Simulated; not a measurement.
A set of 12 reactions (ligand exchange), with CCSD(T)/CBS values in kJ/mol:

| reaction | ΔE |
| --- | --- |
| `C[CH2][Zn][F]` + HCl → `[F][Zn][Cl]` + `CC` | -144.3 |
| `C[O][AlH][GeH3]` + `OC[TeH]` → `OC[Te][GeH3]` + `C[O][AlH2]` | -32.7 |
| `FCOC(F)[SiH3]` + `[OH][In]([Cl])[O][SiH3]` → `[SiH3][O][In]([Cl])[O][SiH3]` + `FCOCF` | -129.8 |
| `CCB(F)S` + HCl → `CCB(S)Cl` + H–F | 42.0 |
| `N[SiH2][GaH2]` + `N=C=N` → `N=C=N[SiH2][GaH2]` + NH₃ | -34.8 |
| `[NH2][Y]([OH])[F]` + HCl → `[OH][Y]([F])[Cl]` + NH₃ | -138.0 |
| `FC[SiH2]BS` + `O[SiH2]F` → `F[SiH2]OBS` + `FC[SiH3]` | -125.3 |
| `BC1CC1` + `C[Si](O)(O)O` → `BO[Si](C)(O)O` + `C1CC1` | -105.1 |
| `C/[C]([AlH2])=C\[SiH3]` + `C=CCS` → `C=CCS[SiH3]` + `C=[C](C)[AlH2]` | -67.5 |
| `[NH2][SnH2][Br]` + HCl → `[NH2][SnH2][Cl]` + HBr | 7.7 |
| `[GeH3][I]` + `[SiH3][SiH2]S` → `[SiH3][SiH2][S][GeH3]` + HI | 30.1 |
| `[F][Ge]([F])([F])[Br]` + HCl → `[F][Ge]([F])([Cl])[Br]` + H–F | -12.5 |

Computed with an electronic-structure code on PBE0-D4/def2-TZVP structures; ΔE is electronic, products minus reactants. CCSD(T)/CBS is the MP2 limit (def2-TZVPP, def2-QZVPP) plus CCSD(T) − MP2 in def2-TZVPP, frozen cores. This one scheme is used for every species. DFT in def2-TZVPP. B3LYP here is the variant with VWN-RPA as its local correlation; programs differ in this. Elements past krypton have def2 core potentials. For Br, Ga, Ge, I, In, Sn, Te, Y outer-core shells are correlated without core-valence functions, which leaves a few kJ/mol of doubt a bond. Scalar relativity is left out up to krypton. One conformer a species, not always the lowest.

**Question.** Give the mean, mean absolute and largest difference (level minus CCSD(T)/CBS, kJ/mol) for: PBE-D4, PBE0-D4, B3LYP-D4, B2PLYP, PBE, r2SCAN, B3LYP, HF/def2-TZVPP, MP2/def2-TZVPP, CCSD/def2-TZVPP, CCSD(T)/def2-TZVPP, HF/def2-QZVPP, HF/CBS(def2), CCSD/CBS(def2). (Estimate.)

**Answer.** The program gave:
```tsv
level	mean	mean absolute	largest
PBE-D4	5.7	7.0	21.0
PBE0-D4	2.0	3.1	9.1
B3LYP-D4	0.7	3.8	9.8
B2PLYP	1.1	4.2	11.4
PBE	7.2	8.0	20.9
r2SCAN	2.5	3.8	9.8
B3LYP	3.1	6.1	18.3
HF/def2-TZVPP	-6.8	16.4	-38.6
MP2/def2-TZVPP	-1.4	4.1	11.5
CCSD/def2-TZVPP	1.1	4.2	9.8
CCSD(T)/def2-TZVPP	1.5	3.8	8.1
HF/def2-QZVPP	-7.4	17.6	-43.6
HF/CBS(def2)	-7.5	17.8	-44.2
CCSD/CBS(def2)	-0.4	2.3	-5.6
```

The largest T1 diagnostic in the set is 0.017, for `N=C=N` (customary mark 0.02).

CCSD(T)/CBS is a level of theory with its own doubt, and the functionals carry their triple-zeta basis error, so these figures describe this set and don't rank the functionals.

Wall-clock times of runs on species here (2 to 14 atoms): PBE-D4/def2-TZVPP single point (42 runs), 0.2 to 17 s each on 2 to 4 threads, plus one NVIDIA H100 GPU for one of the runs; B3LYP-D4/def2-TZVPP single point (42 runs), 0.25 to 25 s each on 2 to 4 threads, plus one NVIDIA H100 GPU for one of the runs; PBE0-D4/def2-TZVP relaxation (42 runs), 0.65 s to 3.7 min each on 2 to 4 threads, plus one NVIDIA H100 GPU for 3 of the runs; PBE0-D4/def2-TZVP vibrational analysis (32 runs), 1.2 s to 4.5 min each on 2 to 4 threads, plus one NVIDIA H100 GPU for one of the runs. They ran on various AMD EPYC, Arm Neoverse and Intel Xeon processors (where recorded). Some hosts and some GPUs were shared, and the program was a development build.
